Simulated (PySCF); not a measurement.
Species: Ga(THF)H3, C₄H₁₁GaO.
Z-matrix (Å and degrees, PBE0-D3(BJ)/def2-SVP geometry), rows numbered from 1:
```
Ga
O   1  2.1272
C   2  1.4325  1  116.80
C   3  1.5369  2  106.16  1  -107.74
C   4  1.5377  3  104.26  2    -4.92
C   2  1.4275  1  118.46  3  -130.92
H   3  1.1021  2  108.20  1   131.82
H   3  1.0981  2  107.36  1    14.87
H   4  1.0982  3  111.67  2   115.43
H   4  1.0995  3  110.50  2  -124.93
H   5  1.0996  4  110.55  3    98.82
H   5  1.0989  4  113.19  3  -139.82
H   6  1.0976  2  107.71  1   -27.69
H   6  1.1047  2  108.59  1  -145.58
H   1  1.5777  2   97.64  3   -61.75
H   1  1.5793  2   97.14  3   176.39
H   1  1.5876  2   96.75  3    57.07
```

The calculation used TDDFT PBE0/def2-SVPD, vertical, gas phase, core orbitals frozen in the response in PySCF 2.14.0, density-fitted response routines. The PBE0/def2-SVPD calculation is non-relativistic and has no spin–orbit coupling, an omission that weighs most on gallium.

Frontier orbitals with the atoms that hold most of them (Löwdin shares over 4%, at most four atoms; ? is withheld):

| orbital | ε (eV) | atoms |
| --- | --- | --- |
| HOMO-3 | -9.80 | C5 20%, C4 19%, H11 12%, H10 9% |
| HOMO-2 | -8.86 | O2 47%, C3 10%, C6 8%, H7 7% |
| HOMO-1 | -7.61 | ? |
| HOMO | ? | Ga1 37%, H17 33%, H15 14%, O2 7% |
| LUMO | 0.09 | ? |
| LUMO+1 | 0.51 | Ga1 50%, O2 6%, H15 5%, H16 5% |
| LUMO+2 | 0.95 | Ga1 26%, H10 12%, H14 8%, C4 6% |

**Question.** Give the leading atoms of the HOMO-1.

**Answer.** Ga1 (bonded to O and 3 H) 39%; H16 (bonded to Ga) 30%; H15 (bonded to Ga) 22%. By element: hydrogen 52% or more, gallium 39%.

**Question.** Which atoms hold the LUMO, and with what shares?

**Answer.** Ga1 (bonded to O and 3 H) 26%; C3 (bonded to C, O and 2 H) 8%; C6 (bonded to C, O and 2 H) 7%; C4 (bonded to 2 C and 2 H) 7%. By element: gallium 26%, carbon 22% or more.

**Question.** What is the HOMO energy, and the HOMO–LUMO gap?

**Answer.** ε(HOMO) = -7.44 eV; the gap is 7.53 eV (0.2767 hartree).

**Question.** The HOMO–LUMO gap is 7.53 eV. Where does the response calculation put the lowest singlet, and from which orbitals?

**Answer.** S1 is at 6.27 eV (f = 0.0053), 1.26 eV below the gap, made of HOMO→LUMO (86%), HOMO→LUMO+1 (12%). 

**Question.** One configuration dominates each of S1, S2, S3, S4 and S7. Which, and how do the shares of the two leading atoms of either orbital change from the occupied to the empty one?

**Answer.** 
- S1 (6.27 eV, f 0.0053), HOMO→LUMO (86%): Ga1 37% → 26%, H17 33% → at most 7%, C3 at most 7% → 8%
- S2 (6.45 eV, f 0.0060), HOMO-1→LUMO (84%): Ga1 39% → 26%, H16 30% → at most 7%, C3 at most 4% → 8%
- S3 (6.92 eV, f 0.072), HOMO→LUMO+1 (86%): Ga1 37% → 50%, H17 33% → at most 6%, O2 7% → 6%
- S4 (7.10 eV, f 0.083), HOMO-1→LUMO+1 (84%): Ga1 39% → 50%, H16 30% → 5%, O2 at most 4% → 6%
- S7 (7.73 eV, f 0.0020), HOMO-2→LUMO (82%): O2 47% → at most 7%, C3 10% → 8%, Ga1 at most 7% → 26%

One conformer stands for the species.

The TDDFT PBE0/def2-SVPD run behind this (17 atoms in its input) took 2.5 min (wall time) on one thread of Intel Xeon at 2.5 GHz, with a peak memory of 1 GiB. The host was shared with other jobs.
